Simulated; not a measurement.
Reactions of C₄H₆O, SMILES `C=C(C)C=O`.

Gas-phase electronic energies from the program, PBE0-D4/def2-TZVP geometries. CBS: MP2 limit from def2 TZ/QZ plus the TZ coupled-cluster correction, frozen cores. This one scheme is used for every species. One conformer a species, not always the lowest.

Order these by ΔE at CCSD(T)/CBS, lowest first. (Estimate.)
A. `C=C(C)C=O` → `C#CCOC`
B. `C=C(C)C=O` → `CC1=COC1`
C. `C=C(C)C=O` + `[SiH3]S` → `C=C(C)S[SiH3]` + `C=O`
D. `C=C(C)C=O` + `COCO` → `O=CCOCO` + propene
E. `C=C(C)C=O` + H₂ → propene + `C=O`

E (+0.1 kJ/mol), D (+26.1 kJ/mol), C (+55.2 kJ/mol), B (+121.6 kJ/mol), A (+177.3 kJ/mol).

Largest T1 diagnostic: 0.015, for `C=O`.

Wall times of runs on species here: PBE0-D4/def2-TZVP vibrational analysis (6 runs), 0.15 s to 2 min each. They ran on 2 to 4 threads of Arm Neoverse V1 (where recorded). Some shared hosts; development build.
